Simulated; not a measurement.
Program: an electronic-structure code. Geometries: PBE0-D4/def2-TZVP. ΔE: electronic, gas phase. CCSD(T)/CBS adds triple-zeta CCSD(T) − MP2 to the extrapolated MP2 energy (def2 sets, frozen cores). This one scheme is used for every species. Functionals use def2-TZVPP. B3LYP here is the variant with VWN-RPA as its local correlation; programs differ in this. Each species was taken in one conformer, which may not be the lowest.

Reaction (ligand exchange at the Al–C bond): `B[CH2][Al]([CH3])[CH3]` + `O=C/C=C\O` → `[CH3][Al-]1([CH3])[O]C=CC=[O+]1` + `BC`

```
             level  ΔE (kcal/mol)  difference from CCSD(T)/CBS
         r2SCAN-D4          -51.9                          0.1
           PBE0-D4          -49.9                          2.1
          B3LYP-D4          -53.4                         -1.4
           ωB97X-V          -53.3                         -1.3
           ωB97M-V          -52.1                         -0.1
               PBE          -44.8                          7.2
            r2SCAN          -51.5                          0.5
              PBE0          -48.9                          3.1
             B3LYP          -51.5                          0.5
    MP2/def2-TZVPP          -51.6                          0.4
     HF/def2-QZVPP          -63.2                        -11.2
    MP2/def2-QZVPP          -51.7                          0.3
SCS-MP2/def2-QZVPP          -53.3                         -1.3
      HF/CBS(def2)          -63.2                        -11.2
     MP2/CBS(def2)          -51.6                          0.4
    CCSD/CBS(def2)          -53.7                         -1.7
       CCSD(T)/CBS          -52.0                            0
```

Largest T1 diagnostic among the species: 0.018.

From PBE to PBE0 (25 % exact exchange), in def2-TZVPP and without D4, ΔE moves by −4.1 kcal/mol. In def2-TZVPP, CCSD(T) changes the Hartree–Fock value by +10.8 kcal/mol (the triples alone add +1.7 kcal/mol) and MP2 changes it by +11.2 kcal/mol. The D4 term adds −1.8 kcal/mol with B3LYP and −1.1 kcal/mol with PBE0; it sums over pairs of atoms, weighted by their polarisabilities, and B3LYP, whose exchange is more repulsive, gets the larger term.

CCSD(T)/CBS has its own doubt, a few kJ/mol and more with outer-core shells, so smaller differences from it don't rank the levels.

Wall times of runs on species here (7 to 17 atoms): PBE0-D4/def2-TZVPP single point (4 runs), 1.3 to 4.1 s each on 2 to 4 threads, plus one NVIDIA H100 GPU for one of the runs; B97M-V/def2-TZVPP single point (3 runs), 3.1 to 11 s each on 2 to 4 threads, plus one NVIDIA H100 GPU for one of the runs; MP2/def2-QZVPP single point (3 runs), 12 to 34 s each on 2 to 4 threads, plus one NVIDIA H100 GPU for one of the runs; PBE0-D4/def2-TZVP vibrational analysis (2 runs), 38 to 84 s each on 2 threads. They ran on AMD EPYC 7R13 or Arm Neoverse V1 (where recorded). Some hosts and some GPUs were shared, so the times are rough. The program was a development build.
